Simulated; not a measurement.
Reactions of CH6Ge (`[CH3][GeH3]`).

Isolated molecules relaxed with PBE0-D4/def2-TZVP; ΔE leaves out vibrations. CCSD(T)/CBS is the MP2 limit (def2-TZVPP, def2-QZVPP) plus CCSD(T) − MP2 in def2-TZVPP, frozen cores. This one scheme is used for every species. Functionals use def2-TZVPP. B3LYP here is the variant with VWN-RPA as its local correlation; programs differ in this. No spin–orbit coupling; open shells (•) take unrestricted orbitals. For Br, Ga, Ge outer-core shells are correlated without core-valence functions, which leaves a few kJ/mol of doubt a bond. Scalar relativity is left out up to krypton. Each species was taken in one conformer, which may not be the lowest.

| reaction | CCSD(T)/CBS(def2) (kJ/mol) |
| --- | --- |
| `[CH3][GeH3]` + `[NH2][GeH2][F]` → `[F][GeH2][NH][GeH3]` + CH₄ | -27 |
| `[CH3][GeH3]` + `OB(F)Br` → `COB(F)Br` + GeH₄ | 82 |
| `[CH3][GeH3]` + `C=[CH][GeH2][CH2]F` → `F[CH2][GeH2][GeH3]` + propene | -23 |
| `[CH3][GeH3]` + `CC[NH][GaH2]` → `CC[NH][GeH3]` + `[CH3][GaH2]` | ? |
| `[CH3][GeH3]` + `SB[O][AlH][Cl]` → `[CH3][GeH2][AlH][Cl]` + `OBS` | ? |
| `[CH3][GeH3]` + `CNCN` → `C[NH][GeH2][CH3]` + CH₃NH₂ | ? |
| `[CH3][GeH3]` + `[CH3][GeH2][SH]` → `C[S][GeH2][CH3]` + GeH₄ | 43 |
| `[CH3][GeH3]` + `[SiH3]`• → `[CH3][GeH2]`• + SiH₄ | -23 |
| `[CH3][GeH3]` + `C=C(N)O` → `C=C(N)[O][GeH3]` + CH₄ | -41 |
| `[CH3][GeH3]` + `NCOC=O` → `[CH3][GeH2][O]C=O` + CH₃NH₂ | -90 |

**Question.** Fill in the missing values. (An estimate is asked.)

**Answer.** The calculation gave: `[CH3][GeH3]` + `CC[NH][GaH2]` → `CC[NH][GeH3]` + `[CH3][GaH2]`: +58.9 kJ/mol; `[CH3][GeH3]` + `SB[O][AlH][Cl]` → `[CH3][GeH2][AlH][Cl]` + `OBS`: +119.9 kJ/mol; `[CH3][GeH3]` + `CNCN` → `C[NH][GeH2][CH3]` + CH₃NH₂: -44.3 kJ/mol.

Largest T1 diagnostic: 0.015, for `[SiH3]`•.

Wall-clock times of runs on species here (4 to 13 atoms): PBE0-D4/def2-TZVPP single point (28 runs), 0.25 to 8.5 s each on 2 to 4 threads; PBE0-D4/def2-TZVP vibrational analysis (24 runs), 1.7 s to 5.7 min each on 2 to 4 threads, plus one NVIDIA H100 GPU for 2 of the runs. They ran on various AMD EPYC, Arm Neoverse and Intel Xeon processors (where recorded). Some hosts and some GPUs were shared with other jobs. The program was a development build.
